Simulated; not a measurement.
Results of a calculation; reference values are marked as such.
Mo4+, configuration [Kr] 4d2.

Level of theory: Dirac Kohn-Sham, PBE, spin-unpolarised, spherical densities, finite nucleus; open shells are shared between the two j in proportion to 2j + 1; Fermi nuclear charge, rms radius 4.4091 fm (a radial shooting solver on a logarithmic mesh with Libxc functionals).

Energy parts (Ry):
total: -8091.77866
kinetic: 8390.82950
electron-nucleus: -19415.92541
Hartree: 3177.78217
exchange-correlation: -244.46492

Orbitals (lengths in bohr, moments of r in powers of bohr):
orbital  occ.  eigenvalue (Ry)      <r^4>     <r^2>
1s1/2       2        -1459.781  7.209e-06  0.001669
2s1/2       2        -209.2459   0.001333   0.02779
2p1/2       2        -192.7823  0.0008860   0.02099
2p3/2       4        -184.9508  0.0009920   0.02235
3s1/2       2        -38.59019    0.06868    0.2105
3p1/2       2        -32.32648    0.07115    0.2086
3p3/2       4        -31.03583    0.07817    0.2189
3d3/2       4        -19.96892    0.08154    0.2051
3d5/2       6        -19.72435    0.08406    0.2084
4s1/2       2         -8.17742      2.653     1.336
4p1/2       2         -6.35497      3.802     1.574
4p3/2       4         -6.15879      4.144     1.644
4d3/2     0.8         -3.41707      11.82     2.660
4d5/2     1.2         -3.39319      12.12     2.694

The highest occupied level is 4d5/2 at -46.167 eV. Summed over all electrons, <r^2> = 21.73 bohr^2, which gives a Langevin (diamagnetic) susceptibility term of -17.2 x 10^-6 cm^3/mol. For comparison, the ionisation energy in NIST's Atomic Spectra Database is 54.42 eV (semi-empirical). In exact Kohn-Sham theory the highest level is minus the ionisation energy, but local and semilocal functionals leave it too shallow, through self-interaction and a potential that decays too fast; potentials with the right tail come closer.

Run on one thread of a shared host, so times are rough (Arm Neoverse V2): 0.1 s of CPU time, 0.1 s wall, 14 iterations on 2189 mesh points.

Beside tabulated values, note that spin-unpolarised runs miss the spin-polarisation part of the exchange energy of open shells.
